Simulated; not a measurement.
**Ligand exchange: C4H6 + C2H6Sn → C3H4 + C3H8Sn**

Species: C4H6 (1-methylcyclopropene) `CC1=CC1`, singlet; C2H6Sn `C=[CH][SnH3]`, singlet; C3H4 (cyclopropene) `C1=CC1`, singlet; C3H8Sn `C=[CH][SnH2][CH3]`, singlet. The partners trade CH3 for H: C–CH3 and Sn–H bonds give way to C–H and Sn–CH3.

Shapes, held fixed at every level: PBE0-D4/def2-TZVP. Flexible molecules stand in one conformer, not always the lowest. Programs: an electronic-structure code. The zero-point and thermal change to 298 K, harmonic and unscaled (PBE0-D4/def2-TZVP), is +4.1 kJ/mol.

(1) Estimate ΔH(298 K) of this reaction.

Results:

(1) The highest level, CCSD(T)/def2-TZVPP, gives ΔH(298 K) = -1.5 kJ/mol; the levels span -3.5 to +15.8. That is about zero within the method's error. They disagree on the sign: 5 of 7 are positive. The column of differences is taken from that level and isn't an error. No measured value is set beside it here. For atoms past krypton def2 sets carry core potentials with scalar relativity. Outer-core shells of Sn are correlated, in sets that cover them unevenly.

| level | kind | ΔH(298 K) (kJ/mol) | less CCSD(T)/def2-TZVPP |
| --- | --- | --- | --- |
| HF/def2-TZVPP | Hartree–Fock | +10.4 | +11.9 |
| wB97X-V/def2-TZVPP | range-separated hybrid | +4.7 | +6.2 |
| B2PLYP/def2-TZVPP | double hybrid | +3.1 | +4.6 |
| MP2/def2-SVP | perturbation theory | +14.9 | +16.4 |
| MP2/def2-TZVPP | perturbation theory | -3.5 | -2.0 |
| CCSD/def2-SVP | coupled cluster or CI | +15.8 | +17.3 |
| CCSD(T)/def2-TZVPP | coupled cluster or CI | -1.5 | 0.0 |

Time and hardware: 20 timed runs behind this (inputs of 7 to 12 atoms) took 0.25 s to 1.9 min of wall time each (median 4.1 s), on 2 to 4 threads of various AMD EPYC, Arm Neoverse and Intel Xeon processors (where recorded). Among them: CCSD(T)/def2-SVP single point (4 runs), 0.25 to 4.2 s each; PBE0-D4/def2-TZVP vibrational analysis (4 runs), 9.5 s to 1.9 min each. This isn't a like-for-like benchmark. Some hosts were shared, and the program was a development build.
